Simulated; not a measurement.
The numbers below are computed, except where a source is named.
Bk, configuration [Rn] 5f(5/2: 6, 7/2: 2) 7s2 7p(1/2: 1, 3/2: 0) (not the ground configuration).

Code: a radial shooting solver on a logarithmic mesh with Libxc functionals. Model: Dirac Kohn-Sham, relativistic LDA (MacDonald-Vosko exchange, VWN5 correlation), spin-unpolarised, spherical densities, finite nucleus; Fermi nuclear charge, rms radius 5.82 fm (estimated from 0.836 A^(1/3) + 0.57 fm).

Energy parts (eV):
part                       energy
total                  -873510.15
kinetic                1095651.62
electron-nucleus      -2280740.16
Hartree                 323257.06
exchange-correlation    -11678.67

Orbitals (lengths in bohr, moments of r in powers of bohr):
orbital  occ.  eigenvalue (eV)       <r^4>  small-component weight
1s1/2       2        -130636.4   1.503e-07                1.43e-01
2s1/2       2        -24927.70  0.00001980                3.41e-02
2p1/2       2        -24119.05  0.00001110                3.43e-02
2p3/2       4        -19206.42  0.00002287                2.84e-02
3s1/2       2        -6407.927   0.0007008                1.18e-02
3p1/2       2        -6031.639   0.0005864                1.18e-02
3p3/2       4        -4882.360   0.0009910                1.00e-02
3d3/2       4        -4285.794   0.0006164                9.95e-03
3d5/2       6        -4058.315   0.0007142                9.52e-03
4s1/2       2        -1685.810     0.01383                4.38e-03
4p1/2       2        -1511.811     0.01384                4.29e-03
4p3/2       4        -1203.696     0.02215                3.61e-03
4d3/2       4        -926.5776     0.02243                3.40e-03
4d5/2       6        -870.6341     0.02545                3.24e-03
4f5/2       6        -503.7058     0.02465                2.90e-03
4f7/2       8        -488.4121     0.02618                2.84e-03
5s1/2       2        -387.4788      0.2319                1.49e-03
5p1/2       2        -316.6890      0.2706                1.39e-03
5p3/2       4        -238.5727      0.4391                1.14e-03
5d3/2       4        -134.3854      0.6946                9.36e-04
5d5/2       6        -122.6631      0.8018                8.80e-04
5f5/2       6         -10.4607       6.086                4.52e-04
5f7/2       2          -8.9067       7.226                4.29e-04
6s1/2       2         -59.3966       5.522                3.65e-04
6p1/2       2         -38.2790       8.848                2.94e-04
6p3/2       4         -25.6370       17.15                2.13e-04
7s1/2       2          -5.7583       338.5                4.61e-05
7p1/2       1          -2.4449        1059                2.56e-05
7p3/2       0          -1.5728        2189                1.77e-05

The highest occupied level is 7p1/2 at -2.445 eV. The density falls to 0.001 e/bohr^3 at r = 5.40 bohr.

Cost: the run behind this took 0.25 s (wall time) on one thread (processor not recorded).
